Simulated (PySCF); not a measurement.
**Size series: macrocycle**

All values: TDDFT PBE0/def2-SVP, gas phase, PySCF SCF with an in-house response code, fitting set def2-universal-JFIT up to Ne and JKFIT beyond, grid level 1 (kernel 0), vertical, one conformer each, geometries GFN2-xTB; core orbitals frozen in the response, virtual orbitals above 1.5 Eh left out. The lowest 6 singlets were sought, and the brightest is taken among them. The runs took 7 to 50 CPU minutes each on shared server CPUs.

Without diffuse functions Rydberg states are missing, so unbound LUMOs, wide gaps and states within about 2 eV of the ionisation energy come out too high, and electron affinities are rough. The basis has no diffuse functions, so the polarisability comes out too low.

| units in the ring | system | formula | HOMO-LUMO gap / eV | S1 / eV | LUMO / eV | HOMO / eV | polarisability / bohr³ |
| --- | --- | --- | --- | --- | --- | --- | --- |
| 9 | C1COCCOCCOCCOCCOCCOCCOCCOCCO1 | C18H36O9 | 8.52 | 7.41 | 1.55 | -6.97 | 227 |
| 10 | C1COCCOCCOCCOCCOCCOCCOCCOCCOCCO1 | C20H40O10 | 8.24 | 7.33 | 1.27 | -6.97 | 253 |
| 12 | C1COCCOCCOCCOCCOCCOCCOCCOCCOCCOCCOCCO1 | C24H48O12 | 8.37 | 7.37 | 1.55 | -6.82 | 306 |

Hardware used for the timed run behind this: 4 threads of Arm Neoverse V1. The host was shared with other jobs.
